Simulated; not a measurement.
Relaxation of H2O2Si2 (drawn as O1[Si]O[SiH2]1; pre-relaxed with PBE/def2-TZVP). Method: frozen-core MP2/def2-TZVP, restricted.

Input:
```yaml
crystal:
  periodic: [false, false, false]
  atoms:
    - { symbol: Si, position_ang: [-1.896209, -0.160804, 0.013225] }
    - { symbol: O, position_ang: [-0.715812, 0.566537, 1.026732] }
    - { symbol: Si, position_ang: [0.51804, 0.043875, -0.003564] }
    - { symbol: O, position_ang: [-0.624367, -0.679746, -1.01764] }
    - { symbol: H, position_ang: [1.452013, -0.928862, 0.631205] }
    - { symbol: H, position_ang: [1.266335, 1.159101, -0.649957] }
basis:
  gaussian: { orbitals: def2-TZVP }
correlation:
  method: mp2
scf:
  omitted_lower_state_checks: [cluster_reference, increment]
magnetization:
  spin_polarized: false
relax:
  f_tol: 0.004
  max_steps: 150
  escape_saddle: false
```

Output:

```
[...]
these checks for a lower state are left out or cut short: cluster_reference, increment
integrals: 0.15 GiB planned
1035 factors; integrals over basis functions are off by at most 3.6e-4 eV
mean field: 0.50 GiB planned
mean field evaluation 1: about -19830.6951 eV, gradient 5.2e1 eV
mean field evaluation 2: about -19831.1200 eV, gradient 5.3e1 eV
mean field evaluation 4: about -19836.3717 eV, gradient 3.0e0 eV
mean field evaluation 8: about -19836.4610 eV, gradient 1.8e-1 eV
mean field -19836.46116018 eV, -728.9765020005 hartree, gradient 9.8e-6 eV, S^2 0.000000; 0 other end points of the search recorded, 0 dependent functions left out
12 core orbitals not correlated
reference -19836.46116018 eV, -728.9765020005 hartree; 11, 11 occupied and 125, 125 virtual orbitals, 1035 factors
densities: 0.51 GiB planned
second order -18.28813975 eV of doubles, -0.00000000 eV of singles
the calculation of the forces begins
mean field evaluation 16: about -19835.7741 eV, gradient 3.6e0 eV
relax step   1: F+E_penalty+E_count = -19854.74929994 eV  Δ(F+E_penalty+E_count) = +0.000e0 eV  max|allowed force component| = 4.470e-1 eV/Å  Δτ_max = 0.0000 Å  (62 SCF iters, accepted)
these checks for a lower state are left out or cut short: starts, cluster_reference, orbital_swaps, neighbouring_geometries, increment
integrals: 0.15 GiB planned
1035 factors; integrals over basis functions are off by at most 3.6e-4 eV
mean field: 0.50 GiB planned
mean field -19836.50328108 eV, -728.9780499150 hartree, gradient 1.6e-6 eV, S^2 0.000000; 0 other end points of the search recorded, 0 dependent functions left out
12 core orbitals not correlated
reference -19836.50328108 eV, -728.9780499150 hartree; 11, 11 occupied and 125, 125 virtual orbitals, 1035 factors
densities: 0.51 GiB planned
second order -18.25854993 eV of doubles, -0.00000000 eV of singles
the calculation of the forces begins
relax step   2: F+E_penalty+E_count = -19854.76183102 eV  Δ(F+E_penalty+E_count) = -1.253e-2 eV  max|allowed force component| = 3.073e-1 eV/Å  Δτ_max = 0.0139 Å  (64 SCF iters, accepted)
these checks for a lower state are left out or cut short: starts, cluster_reference, orbital_swaps, neighbouring_geometries, increment
integrals: 0.15 GiB planned
1035 factors; integrals over basis functions are off by at most 3.5e-4 eV
mean field: 0.50 GiB planned
mean field evaluation 32: about -19835.8474 eV, gradient 3.8e0 eV
mean field -19836.53514791 eV, -728.9792209991 hartree, gradient 1.6e-6 eV, S^2 0.000000; 0 other end points of the search recorded, 0 dependent functions left out
12 core orbitals not correlated
reference -19836.53514791 eV, -728.9792209991 hartree; 11, 11 occupied and 125, 125 virtual orbitals, 1035 factors
densities: 0.51 GiB planned
second order -18.22966872 eV of doubles, -0.00000000 eV of singles
the calculation of the forces begins
relax step   3: F+E_penalty+E_count = -19854.76481663 eV  Δ(F+E_penalty+E_count) = -2.986e-3 eV  max|allowed force component| = 4.204e-2 eV/Å  Δτ_max = 0.0060 Å  (64 SCF iters, accepted)
these checks for a lower state are left out or cut short: starts, cluster_reference, orbital_swaps, neighbouring_geometries, increment
integrals: 0.15 GiB planned
1035 factors; integrals over basis functions are off by at most 3.5e-4 eV
mean field: 0.50 GiB planned
mean field -19836.53645110 eV, -728.9792688905 hartree, gradient 1.6e-6 eV, S^2 0.000000; 0 other end points of the search recorded, 0 dependent functions left out
12 core orbitals not correlated
reference -19836.53645110 eV, -728.9792688905 hartree; 11, 11 occupied and 125, 125 virtual orbitals, 1035 factors
densities: 0.51 GiB planned
second order -18.22839661 eV of doubles, -0.00000000 eV of singles
the calculation of the forces begins
relax step   4: F+E_penalty+E_count = -19854.76484771 eV  Δ(F+E_penalty+E_count) = -3.108e-5 eV  max|allowed force component| = 2.658e-3 eV/Å  Δτ_max = 0.0009 Å  (64 SCF iters, accepted)
these checks for a lower state are left out or cut short: cluster_reference, increment
integrals: 0.15 GiB planned
1035 factors; integrals over basis functions are off by at most 3.5e-4 eV
mean field: 0.50 GiB planned
mean field evaluation 64: about -19836.5364 eV, gradient 8.1e-2 eV
mean field -19836.53645110 eV, -728.9792688905 hartree, gradient 1.6e-6 eV, S^2 0.000000; 1 other end points of the search recorded, 0 dependent functions left out
12 core orbitals not correlated
reference -19836.53645110 eV, -728.9792688905 hartree; 11, 11 occupied and 125, 125 virtual orbitals, 1035 factors
densities: 0.51 GiB planned
second order -18.22839661 eV of doubles, -0.00000000 eV of singles
the calculation of the forces begins
Total energy: -19854.76484771 eV, -729.6491501102 hartree
Atom 0 at    -1.887042    -0.159625     0.012916 Å, force     0.002658    -0.000756     0.000580 eV/Å
Atom 1 at    -0.713842     0.559496     1.015689 Å, force    -0.000503     0.002083     0.000175 eV/Å
Atom 2 at     0.520616     0.044162    -0.003624 Å, force    -0.002235    -0.002438     0.001386 eV/Å
Atom 3 at    -0.623401    -0.673097    -1.006227 Å, force    -0.000408     0.000780    -0.001961 eV/Å
Atom 4 at     1.443453    -0.915262     0.622531 Å, force     0.000715    -0.000254     0.000187 eV/Å
Atom 5 at     1.260217     1.144427    -0.641285 Å, force    -0.000227     0.000585    -0.000367 eV/Å
Dipole moment:     0.163770     0.014066    -0.001250 e Å
Checks for a lower state left out: cluster_reference, increment
```

Vibrations at the relaxed geometry, end of the output:

```
reference -19836.53653665 eV, -728.9792720344 hartree; 11, 11 occupied and 125, 125 virtual orbitals, 1035 factors
densities: 0.51 GiB planned
second order -18.22829775 eV of doubles, -0.00000000 eV of singles
the calculation of the forces begins
Total energy: -19854.76484776 eV, -729.6491501123 hartree
Atom 0 at    -1.887042    -0.159625     0.012916 Å, force     0.002659    -0.000756     0.000580 eV/Å
Atom 1 at    -0.713842     0.559496     1.015689 Å, force    -0.000504     0.002083     0.000175 eV/Å
Atom 2 at     0.520616     0.044162    -0.003623 Å, force    -0.002235    -0.002438     0.001386 eV/Å
Atom 3 at    -0.623401    -0.673097    -1.006227 Å, force    -0.000408     0.000780    -0.001962 eV/Å
Atom 4 at     1.443453    -0.915262     0.622531 Å, force     0.000715    -0.000254     0.000187 eV/Å
Atom 5 at     1.260217     1.144427    -0.641285 Å, force    -0.000227     0.000585    -0.000367 eV/Å
Dipole moment:     0.163770     0.014066    -0.001250 e Å
Vibrations: 259.76 562.66 614.56 629.51 712.16 780.48 825.51 870.76 941.70 1034.01 2328.10 2332.89 cm⁻¹, zero-point energy 0.737215 eV
Checks for a lower state left out: cluster_reference, increment
```

Outcome: the intended bonds are there; minimum. Bonds are judged by distance (1.2 times the sum of covalent radii, 1.32 for bridging hydrogen, 1.5 where pieces are held stiffly; atoms across a flat four-ring of two O, N, S or halogen bridges, and doubly bridged s-block atoms, are not joined).
